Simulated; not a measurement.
Energy difference R1 → P1, each structure at its B3LYP-D3(BJ)/def2-TZVP stationary point, reached from a drawn start; harmonic modes at that level show minima.
R1, H8O2Si2 (SMILES O.[SiH3]O[SiH3]) (charge 0, multiplicity 1):
```
atom    x (Å)    y (Å)    z (Å)
----  -------  -------  -------
Si     1.4997   0.5714   0.2442
O     -0.1126   0.2232   0.1233
Si    -1.5730   0.9870   0.0379
H      2.1022   0.6260  -1.1032
H      1.6603   1.8830   0.9152
H      2.1363  -0.4881   1.0512
H     -2.6176  -0.0257   0.2909
H     -1.7570   1.5823  -1.3040
H     -1.6360   2.0544   1.0623
O      0.1677  -2.5648  -0.8116
H      0.2429  -3.1406  -0.0443
H     -0.1129  -1.7081  -0.4621
```
P1, H8O2Si2 (SMILES O[SiH3].O[SiH3]) (charge 0, multiplicity 1):
| atom | x (Å) | y (Å) | z (Å) |
|---|---|---|---|
| Si | -1.6842 | 0.0425 | -0.1635 |
| O | -3.2791 | -0.3937 | -0.0332 |
| H | -1.2329 | -0.0758 | -1.5723 |
| H | -1.6330 | 1.4383 | 0.2996 |
| H | -0.8408 | -0.8396 | 0.6793 |
| H | -3.5277 | -1.2893 | -0.2725 |
| Si | 2.2074 | -0.0018 | 0.4919 |
| O | 1.1606 | 0.9301 | -0.3935 |
| H | 2.1493 | -1.4243 | 0.0784 |
| H | 3.6035 | 0.4732 | 0.3316 |
| H | 1.7779 | 0.1384 | 1.8953 |
| H | 1.2991 | 1.0019 | -1.3410 |

P less R. No zero-point or thermal terms. One arrangement of each flexible species, with no search for the lowest. No counterpoise correction.

Frozen-core correlation throughout.

Codes used: unnamed code (Gaussian basis) for Hartree–Fock, density functionals and correlated methods. Each number belongs to the level named beside it.

Total energies in hartree:

```tsv
structure	PBE/def2-TZVPPD	r2SCAN/def2-TZVPPD	CCSD(T)/aug-cc-pV(T+d)Z
R1	-733.925032	-734.275551	-733.284840
P1	-733.917605	-734.267746	-733.275464
```

Question: Work out the reaction energy at each level in kJ/mol (1 hartree = 2625.49964 kJ/mol), and say how far PBE/def2-TZVPPD lies from CCSD(T)/aug-cc-pV(T+d)Z.

Answer: 
- PBE/def2-TZVPPD: (-733.917605) − (-733.925032) = 0.007427 hartree = 19.5 kJ/mol
- r2SCAN/def2-TZVPPD: (-734.267746) − (-734.275551) = 0.007805 hartree = 20.5 kJ/mol
- CCSD(T)/aug-cc-pV(T+d)Z: (-733.275464) − (-733.284840) = 0.009376 hartree = 24.6 kJ/mol
PBE/def2-TZVPPD less CCSD(T)/aug-cc-pV(T+d)Z: -5.1 kJ/mol. CCSD(T)/aug-cc-pV(T+d)Z is the level counted from, the highest shown, and no exact or measured value.

The program is a code for electronic structure.
